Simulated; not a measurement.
The berkelium ion Bk4+, configuration [Rn] 5f7. All-electron calculation, Dirac Kohn-Sham, BLYP, spin-unpolarised, spherical densities, finite nucleus; open shells fill j = l - 1/2 first; Fermi nuclear charge, rms radius 5.82 fm (estimated from 0.836 A^(1/3) + 0.57 fm). Program: a radial shooting solver on a logarithmic mesh with Libxc functionals.

Unscreened Slater integrals over Kohn-Sham orbitals (hartree). Large and small components are both included. Empty in this configuration: 6d3/2.

F0(5f7/2,5f7/2): 0.80144
F2(5f7/2,5f7/2): 0.40047
F4(5f7/2,5f7/2): 0.26203
F6(5f7/2,5f7/2): 0.19255
F0(5f7/2,5f5/2): 0.81069
F2(5f7/2,5f5/2): 0.40515
F4(5f7/2,5f5/2): 0.26519
G2(5f7/2,5f5/2): 0.40457
G4(5f7/2,5f5/2): 0.26487
G6(5f7/2,5f5/2): 0.19469
F0(5f7/2,6p3/2): 0.62298
F2(5f7/2,6p3/2): 0.27160
G2(5f7/2,6p3/2): 0.16829
G4(5f7/2,6p3/2): 0.12651
F0(5f7/2,6p1/2): 0.68857
G4(5f7/2,6p1/2): 0.17209
F0(5f7/2,6d3/2): 0.50370
F2(5f7/2,6d3/2): 0.17820
G3(5f7/2,6d3/2): 0.077144
G5(5f7/2,6d3/2): 0.059018
F0(5f5/2,5f5/2): 0.82028
F2(5f5/2,5f5/2): 0.41027
F4(5f5/2,5f5/2): 0.26871
F0(5f5/2,6p3/2): 0.62671
F2(5f5/2,6p3/2): 0.26901
G2(5f5/2,6p3/2): 0.16143
G4(5f5/2,6p3/2): 0.12216
F0(5f5/2,6p1/2): 0.69374
G2(5f5/2,6p1/2): 0.22942
F0(5f5/2,6d3/2): 0.50560
F2(5f5/2,6d3/2): 0.17496
G1(5f5/2,6d3/2): 0.092705
G3(5f5/2,6d3/2): 0.073123
F0(6p3/2,6p3/2): 0.54722
F2(6p3/2,6p3/2): 0.30104
F0(6p3/2,6p1/2): 0.58237
G2(6p3/2,6p1/2): 0.29715
F0(6p3/2,6d3/2): 0.46624
F2(6p3/2,6d3/2): 0.23856
G1(6p3/2,6d3/2): 0.28047
G3(6p3/2,6d3/2): 0.17680
F0(6p1/2,6p1/2): 0.62931
F0(6p1/2,6d3/2): 0.48433
G1(6p1/2,6d3/2): 0.22195
F0(6d3/2,6d3/2): 0.41716
F2(6d3/2,6d3/2): 0.22680

Cost: the run behind this took 0.2 s of wall time on one thread of Intel Xeon Platinum 8375C. The host was shared, so the time is rough.
